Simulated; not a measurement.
C2H4OSi, SMILES `C[Si]C=O` (charge 0, multiplicity 1).

Cartesian coordinates (Å):
```xyz
8

C     -1.2152     0.0469     0.0731
Si     0.2125    -1.1751    -0.3084
C      1.5619    -0.1727     0.5520
O      1.8291     0.3648    -0.5258
H     -0.9196     1.0899    -0.0596
H     -2.0739    -0.1574    -0.5682
H     -1.5355    -0.0785     1.1139
H      2.1407     0.0821     1.4568
```
Charge 0, multiplicity 1.

Q: Give the natural occupations of the active orbitals, the CASSCF energy and the corrected energy for frozen-core SC-NEVPT2@CASSCF(2e,2o)/cc-pVTZ // B3LYP-D3(BJ)/def2-TZVP.

A: 
```
Quantity                    Value
-------------------  ------------
natural occupations    1.93, 0.07
CASSCF energy        -441.8795 Ha
corrected energy     -442.5153 Ha
```
